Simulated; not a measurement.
## A basis-limit estimate, worked out

An elementary step of C2H8OSi, singlet (C₂H₈OSi (CO[SiH2]C) → CH₄Si ([CH2][SiH2]) + CH₄O ([CH3][OH]) (still joined by a long Si–O bond); bonds formed: O2–H5; bonds broken: C4–H5; bonds weakened to dative contacts: Si1–O2). “Start” is the structure reached by relaxing down from the saddle towards the reactants; PBE0-D4/def2-TZVP structures. The saddle:

Si1  (-0.328, 1.172, 0.353)
O2  (-0.498, -0.719, 0.184)
C3  (0.457, -1.667, 0.673)
C4  (-0.254, 1.372, -1.381)
H5  (-0.383, -0.439, -0.822)
H6  (-1.542, 1.444, 1.160)
H7  (0.896, 1.202, 1.200)
H8  (0.356, -1.717, 1.755)
H9  (1.474, -1.362, 0.413)
H10  (0.235, -2.643, 0.241)
H11  (-1.113, 1.751, -1.926)
H12  (0.698, 1.605, -1.850)
(Å)

Basis: def2-TZVPP and def2-QZVPP; cores frozen in the correlated methods.

Energies in eV:

| quantity | saddle | start |
| --- | --- | --- |
| Hartree–Fock, triple zeta (X = 3) | -12086.52730 | -12090.21959 |
| Hartree–Fock, quadruple zeta (X = 4) | -12086.98757 | -12090.68616 |
| MP2 correlation, X = 3 | -20.18024 | -19.58225 |
| MP2 correlation, X = 4 | -21.57958 | -20.97361 |
| CCSD(T) correlation, X = 3 | -22.15410 | -21.58067 |

(1) Work out the barrier at the basis limit: extrapolate Hartree–Fock as E(X) = E∞ + A exp(−7.88 √X) and the MP2 correlation as E(X) = E∞ + B X^−2.97 (the exponents that Neese and Valeev fitted for def2-TZVPP and QZVPP), then add CCSD(T) − MP2 in triple zeta.

T1 diagnostic: at most 0.014.

Answers

(1) Each step is linear, so take the differences first (saddle − start): Hartree–Fock 3.69229 (X = 3) and 3.69859 (X = 4); MP2 correlation -0.59799 and -0.60597; CCSD(T) correlation -0.57343.
Two points give E∞ = E(4) + w [E(4) − E(3)], with w = 1/(exp(7.88 (2 − √3)) − 1) = 0.1377 for Hartree–Fock and w = 1/((4/3)^2.97 − 1) = 0.7407 for the correlation.
Hartree–Fock: 3.69859 + 0.1377 × 0.00630 = 3.6995 eV.
MP2 correlation: -0.60597 + 0.7407 × (-0.00798) = -0.6119 eV.
CCSD(T) − MP2: -0.57343 − (-0.59799) = 0.0246 eV.
Sum: 3.6995 + (-0.6119) + 0.0246 = 3.1122 eV, or 71.77 kcal/mol. Plain CCSD(T) in triple zeta gives 3.1189 eV, so the larger basis shifts the result by -0.0067 eV.

Labels in which every atom is bracketed show which atoms are joined, not bond orders.

For scale, one of the runs: CCSD(T)/def2-TZVPP, 247 basis functions, launched by `dft run in.yaml --threads 4 --pin off --events-out ev --progress --plain --max-ram 9574MiB`. Hardware: 4 CPU threads of an Arm Neoverse V2, shared host. Wall time 98 s; peak host memory 5.1 GiB.
